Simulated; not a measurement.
A set of 12 reactions (group exchange), with CCSD(T)/CBS values in kJ/mol:

| reaction | ΔE |
| --- | --- |
| `O[Si]1(O[SiH3])CO1` + `[SH][SnH3]` → `[SiH3][SnH2][SH]` + `O[Si]1(O)CO1` | 69.7 |
| `[AlH2][NH][SiH2][SiH3]` + `C=C(F)[SiH3]` → `C=C(F)[SiH2][AlH2]` + `N[SiH2][SiH3]` | 107.9 |
| `BCC(C)=O` + `CCC=O` → `CCC(=O)CC(C)=O` + BH₃ | 20.1 |
| `[AlH2][SiH2]O[SiH3]` + `[SiH3][SiH2]Cl` → `[AlH2][SiH]([SiH3])Cl` + `[SiH3]O[SiH3]` | -18.2 |
| `C[SiH](S)CO` + `C=CBCl` → `C/C=C\BCl` + `OC[SiH2]S` | 39.4 |
| `Cl[SiH]1CB[SiH2]1` + `CCCO` → `B1C[SiH2][SiH2]1` + `CCC(O)Cl` | 122.1 |
| `CCC(O)CC` + CH₄ → `CCC(C)CC` + H₂O | -25.0 |
| `CC(=O)OB(F)F` + `CC=O` → `O=CCB(F)F` + `CC(=O)O` | 81.2 |
| `[CH3][Al]([OH])[SeH]` + `[F][GeH2][F]` → `[F][GeH]([F])[SeH]` + `[CH3][AlH][OH]` | 68.3 |
| `O[SiH2]/N=C/F` + `N=CCF` → `N=C[SiH2]O` + `F/C=N\CF` | 96.6 |
| `[NH2][Mg][NH2]` + `CC` → `C[CH2][Mg][NH2]` + NH₃ | 88.1 |
| `CC(C)(O)F` + `CC` → `CCC(C)(C)O` + H–F | 0.3 |

Computed with an electronic-structure code on PBE0-D4/def2-TZVP structures; ΔE is electronic, products minus reactants. CCSD(T)/CBS adds triple-zeta CCSD(T) − MP2 to the extrapolated MP2 energy (def2 sets, frozen cores). This one scheme is used for every species. Double bonds are as drawn, so ΔE can hold a change between cis and trans. Functionals use def2-TZVPP. B3LYP here is the variant with VWN-RPA as its local correlation; programs differ in this. Elements past krypton have def2 core potentials. For Ge, Mg, Se, Sn outer-core shells are correlated without core-valence functions, which leaves a few kJ/mol of doubt a bond. Scalar relativity is left out up to krypton. Each species was taken in one conformer, which may not be the lowest.

(1) Give the mean, mean absolute and largest difference (level minus CCSD(T)/CBS, kJ/mol) for: PBE-D4, r2SCAN-D4, B2PLYP, PBE, r2SCAN, PBE0, B3LYP, MP2/def2-TZVPP, CCSD(T)/def2-TZVPP, HF/def2-QZVPP, MP2/def2-QZVPP, HF/CBS(def2), MP2/CBS(def2), CCSD/CBS(def2). (An estimate is asked.)

The largest T1 diagnostic in the set is 0.015, for `B1C[SiH2][SiH2]1` (customary mark 0.02).

CCSD(T)/CBS is a level of theory with its own doubt, and the functionals carry their triple-zeta basis error, so these figures describe this set and don't rank the functionals.

Results:

(1) The program gave:
| level | mean | mean absolute | largest |
| --- | --- | --- | --- |
| PBE-D4 | -4.6 | 10.1 | -19.0 |
| r2SCAN-D4 | 2.0 | 5.2 | 23.3 |
| B2PLYP | 4.5 | 5.6 | 21.9 |
| PBE | -2.7 | 12.1 | 27.4 |
| r2SCAN | 2.5 | 5.9 | 26.6 |
| PBE0 | -0.5 | 8.1 | 22.8 |
| B3LYP | 5.4 | 7.9 | 36.0 |
| MP2/def2-TZVPP | 0.8 | 3.4 | 10.4 |
| CCSD(T)/def2-TZVPP | 0.9 | 2.3 | 5.0 |
| HF/def2-QZVPP | 14.5 | 16.3 | 42.2 |
| MP2/def2-QZVPP | 0.5 | 3.8 | 9.9 |
| HF/CBS(def2) | 14.6 | 16.3 | 42.2 |
| MP2/CBS(def2) | -0.1 | 3.8 | -10.9 |
| CCSD/CBS(def2) | 2.0 | 2.2 | 6.2 |

Wall-clock times of runs on species here (2 to 20 atoms): PBE-D4/def2-TZVPP single point (47 runs), 0.2 to 9 s each on 2 to 4 threads, plus one NVIDIA H100 GPU for 5 of the runs; PBE0-D4/def2-TZVPP single point (47 runs), 0.15 to 7.5 s each on 2 to 4 threads, plus one NVIDIA H100 GPU for 5 of the runs; CCSD(T)/def2-QZVPP single point (7 runs), 0.75 s to 4.8 min each on 2 threads, plus one NVIDIA H100 GPU for one of the runs; MP2/def2-QZVPP single point (39 runs), 3.6 to 41 s each on 2 to 4 threads, plus one NVIDIA H100 GPU for 5 of the runs; CCSD(T)/def2-TZVPP single point (47 runs), 0.25 s to 9.7 min each on 2 to 4 threads, plus one NVIDIA H100 GPU for 6 of the runs; PBE0-D4/def2-TZVP vibrational analysis (34 runs), 0.8 s to 5.4 min each on 2 to 4 threads. They ran on various AMD EPYC, Arm Neoverse and Intel Xeon processors (where recorded). Some hosts and some GPUs were shared, and the program was a development build.
